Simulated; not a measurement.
All-electron atom: the lawrencium ion Lr3+ in [Rn] 5f14 7s(up 0, down 0) (the NIST ground configuration). Calculated with a radial shooting solver on a logarithmic mesh with Libxc functionals: scalar-relativistic Kohn-Sham, LDA (Slater exchange, Perdew-Wang correlation), spin-polarised, spherical densities, finite nucleus; Fermi nuclear charge, rms radius 5.95 fm (estimated from 0.836 A^(1/3) + 0.57 fm).

Local quantities along the radius. ELF = 1/(1 + alpha^2) is the electron localisation function; alpha = (tau - tau_W)/tau_unif compares the Pauli kinetic energy density with that of the uniform gas (summed over spins); 4 pi r^2 rho is in e/bohr; r v_xc is r times the local exchange-correlation potential of spin up (hartree bohr); s = |grad rho|/(2 (3 pi^2)^(1/3) rho^(4/3)) is the reduced gradient. tau is taken from the large components.

r (bohr),ELF,alpha,4 pi r^2 rho,r v_xc,s
0.000909,1.000,0.01815,36.75,-0.1366,0.9945
0.001058,1.000,0.02002,43.64,-0.1522,0.9299
0.001242,1.000,0.02243,51.97,-0.1702,0.8713
0.001446,0.999,0.02529,60.94,-0.1888,0.8243
0.001683,0.999,0.02889,70.92,-0.2089,0.7852
0.001975,0.999,0.03375,82.43,-0.2317,0.7521
0.002299,0.998,0.03981,94.12,-0.2548,0.7280
0.002698,0.998,0.04833,106.9,-0.2804,0.7101
0.003141,0.996,0.05942,119.0,-0.3058,0.7001
0.003686,0.994,0.07579,131.0,-0.3331,0.6967
0.004291,0.990,0.09819,141.1,-0.3592,0.7004
0.004996,0.983,0.1310,148.9,-0.3848,0.7102
0.005862,0.967,0.1835,154.0,-0.4106,0.7265
0.006825,0.936,0.2606,155.3,-0.4332,0.7453
0.008009,0.869,0.3875,152.8,-0.4547,0.7635
0.009324,0.754,0.5714,147.6,-0.4729,0.7702
0.01094,0.584,0.8443,140.6,-0.4911,0.7497
0.01274,0.433,1.145,135.2,-0.5101,0.6866
0.01483,0.347,1.371,133.8,-0.5349,0.5757
0.0174,0.346,1.375,139.4,-0.5722,0.4361
0.02026,0.425,1.163,152.5,-0.6205,0.3315
0.02377,0.563,0.8809,172.5,-0.6822,0.2847
0.02768,0.682,0.6830,192.6,-0.7447,0.2961
0.03248,0.745,0.5848,207.1,-0.8052,0.3456
0.03781,0.735,0.6001,208.8,-0.8498,0.4083
0.04402,0.645,0.7419,197.6,-0.8784,0.4631
0.05165,0.478,1.046,179.0,-0.8974,0.4695
0.06013,0.360,1.333,167.0,-0.9233,0.3856
0.07057,0.381,1.274,170.7,-0.9818,0.2509
0.08215,0.524,0.9524,188.1,-1.067,0.1963
0.0964,0.667,0.7059,204.7,-1.159,0.2414
0.1122,0.693,0.6649,201.3,-1.214,0.3340
0.1307,0.582,0.8474,176.1,-1.223,0.4199
0.1533,0.379,1.280,145.3,-1.213,0.4027
0.1785,0.337,1.401,134.9,-1.247,0.2464
0.2095,0.512,0.9764,146.4,-1.353,0.1582
0.2439,0.678,0.6896,155.9,-1.456,0.2248
0.2862,0.700,0.6542,140.4,-1.487,0.3652
0.3331,0.564,0.8788,105.1,-1.425,0.5025
0.3878,0.342,1.387,72.61,-1.332,0.5185
0.4551,0.318,1.465,58.06,-1.311,0.3185
0.5298,0.519,0.9633,57.56,-1.379,0.2257
0.6218,0.640,0.7503,56.11,-1.447,0.2951
0.7238,0.603,0.8107,48.18,-1.454,0.3911
0.8494,0.511,0.9782,36.86,-1.413,0.4603
0.9889,0.464,1.075,27.59,-1.361,0.4891
1.151,0.482,1.036,20.53,-1.309,0.5248
1.351,0.521,0.9589,14.44,-1.242,0.6222
1.573,0.515,0.9712,9.413,-1.149,0.7985
1.846,0.428,1.155,5.187,-1.014,1.109
2.149,0.277,1.617,2.483,-0.8564,1.603
2.521,0.114,2.792,0.9260,-0.6750,2.523
2.935,0.030,5.712,0.2879,-0.5045,4.170
3.417,0.005,14.44,0.06929,-0.3504,7.460
4.01,0.000,49.24,0.01134,-0.2175,15.14
4.668,0.000,202.2,0.001467,-0.1245,32.77
5.478,0.000,1157,0.0001173,-0.06076,82.99

On this mesh the ELF has minima near r = 0.017, 0.060, 0.18, 0.46, 0.99 bohr, which separate the shells, and maxima near 0.032 (0.75), 0.11 (0.69), 0.29 (0.70), 0.62 (0.64), 1.4 (0.52).

Self-consistent cycle (total energy in hartree, residual of the potential): 1: -37435.13470, 3e+01; 2: -37469.14792, 1e+01; 3: -37473.36096, 2e+00; 4: -37471.92887, 2e+00; 5: -37472.63054, 4e-01; 6: -37472.65804, 7e-02; 7: -37472.65998, 5e-03; 8: -37472.66010, 7e-03; 9: -37472.66019, 1e-03; 10: -37472.66018, 2e-04; 11: -37472.66018, 9e-05; 12: -37472.66018, 6e-06; 13: -37472.66018, 3e-08; 14: -37472.66018, 1e-08.

Timing: the run behind this needed 0.33 s (wall time) on one thread of Arm Neoverse V2. The host was shared, so the time is rough.
